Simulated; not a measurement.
# Reading a saddle point

A first-order saddle point of C$_{4}$H$_{13}$AlO, singlet, PBE0-D4/def2-TZVP, with one imaginary mode of 1184i cm⁻¹:

Al1  (-0.240, 0.479, -0.220)
C2  (1.792, 0.618, 0.445)
C3  (-0.504, 1.558, -1.824)
C4  (-1.479, 0.503, 1.297)
H5  (1.190, -0.617, -0.102)
O6  (0.341, -1.266, -0.614)
C7  (-0.037, -2.442, 0.071)
H8  (2.208, 0.145, 1.339)
H9  (2.596, 0.783, -0.276)
H10  (1.489, 1.621, 0.784)
H11  (-1.454, 1.316, -2.312)
H12  (0.289, 1.403, -2.562)
H13  (-0.533, 2.629, -1.595)
H14  (-2.458, 0.099, 1.020)
H15  (-1.654, 1.526, 1.648)
H16  (-1.121, -0.074, 2.155)
H17  (-1.076, -2.686, -0.163)
H18  (0.051, -2.324, 1.157)
H19  (0.598, -3.271, -0.248)
(Å)

Program: an electronic-structure code. Basis: def2-TZVPP and def2-QZVPP. Cores are frozen in the correlated methods. Extrapolation: Hartree–Fock as exp(−7.88 √X), correlation as X^−2.97.

(1) Which contacts change along the imaginary mode, and what lies on either side? (A judgement: the text doesn't fix the answer.)

(2) Which side is lower, and how far does the saddle lie above each? (An estimate is asked for; the value comes from the calculation.)

No T1 diagnostic of these runs exceeds 0.011.

Answers

(1) The calculation gives: The step is C₃H₉Al ([CH3][Al]([CH3])[CH3]) + CH₄O ([CH3][OH]) → C₃H₉AlO ([CH3][O][Al]([CH3])[CH3]) + CH₄, with the molecules in contact on both sides. Shortening one way: Al1–O6, C2–H5; lengthening the same way: Al1–C2, H5–O6.
| pair | one side (Å) | saddle (Å) | other side (Å) |
| --- | --- | --- | --- |
| Al1–O6 | 2.02 | 1.88 | 1.70 |
| C2–H5 | 2.86 | 1.48 | 1.09 |
| Al1–C2 | 1.98 | 2.14 | 3.12 |
| H5–O6 | 0.96 | 1.18 | 2.72 |

(2) Computed: The side with Al1–O6, C2–H5 short is lower by 16.96 kcal/mol; the saddle lies 34.79 kcal/mol above it and 17.82 kcal/mol above the other (CCSD(T) at an estimated basis limit (MP2 extrapolated from triple and quadruple zeta, plus CCSD(T) − MP2 in triple zeta); electronic energies).

The step is the kind of ligand exchange by which a precursor binds to a hydroxyl group, or is hydrolysed, in atomic layer deposition of oxides.

Labels in which every atom is bracketed show which atoms are joined, not bond orders.

For scale, one of the runs: CCSD(T)/def2-TZVPP, 379 basis functions, launched by `dft run in.yaml --threads 4 --pin off --events-out ev --progress --plain --max-ram 46080MiB --backend cuda --devices 0, --max-vram 37GiB`. Hardware: 4 CPU threads of an AMD EPYC 7R13 and a share of one NVIDIA H100, shared host. Wall time 9.5 s; peak host memory 0.9 GiB.
